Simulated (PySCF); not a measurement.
**A survey of ²⁹Si NMR shifts**

Calculated, not measured (PySCF 2.14.0 with density-fitted response routines): shielding tensors at PBE0/pcSseg-1 (GIAO), coordinates at the GFN2-xTB level. No relativistic terms, rapidly exchanging positions averaged, no solvent model, one conformer.

Shieldings were converted by a linear fit to measured shifts: ²⁹Si (scatter 8.9 ppm rms, 25.8 ppm with the 6 outliers that the fit left out vs TMS, solution or neat liquid). Occasional misses reach two or three times the rms, and more in compound classes unlike the fitted ones.

Q: Give the ²⁹Si shifts of `C[C@@H]1[SiH2]C=C1C#CC[SiH3]`, `CO[C@H](F)[SiH2][SiH2]O`, `F[C@H]1C=C(O[SiH3])COC1`.

A: 
```json
{"compound": "[CH3:1][C@@H:2]1[SiH2:3][CH:4]=[C:5]1[C:6]#[C:7][CH2:8][SiH3:9]", "environment": "Si3: silicon bonded to 2 C, 2 H, in a 4-membered ring", "δ (ppm)": "-41.1"}
{"compound": "[CH3:1][C@@H:2]1[SiH2:3][CH:4]=[C:5]1[C:6]#[C:7][CH2:8][SiH3:9]", "environment": "Si9: silicon bonded to C, 3 H", "δ (ppm)": "-63.9"}
{"compound": "[CH3:1][O:2][C@H:3]([F:4])[SiH2:5][SiH2:6][OH:7]", "environment": "Si6: silicon bonded to O, Si, 2 H", "δ (ppm)": "-27.4"}
{"compound": "[CH3:1][O:2][C@H:3]([F:4])[SiH2:5][SiH2:6][OH:7]", "environment": "Si5: silicon bonded to C, Si, 2 H", "δ (ppm)": "-61.4"}
{"compound": "F[C@H]1C=C(O[SiH3])COC1", "environment": "silicon bonded to O, 3 H", "δ (ppm)": "-41.8"}
```

Q: Order these by ²⁹Si shift, lowest first.
A. FC(F)(F)Cn1ncc([SiH3])n1
B. C=C(C)[SiH2][C@H](F)C(=O)O
C. O=C1CO[C@@H](CCF)[SiH2]1
D. CO[Si@H](N)SC

A: A (-76.0 ppm, silicon bonded to C, 3 H), C (-65.5 ppm, silicon bonded to 2 C, 2 H, in a 5-membered ring), B (-41.3 ppm, silicon bonded to 2 C, 2 H), D (-19.3 ppm, silicon bonded to N, O, S, H).

Timing: 7 timed runs behind this (PBE0/pcSseg-1 NMR shielding; inputs of 15 to 21 atoms) took 19 s to 1.9 min of wall time each (median 41 s), on one thread of various Arm Neoverse processors (where recorded). Some hosts were shared with other jobs, which can slow a run.
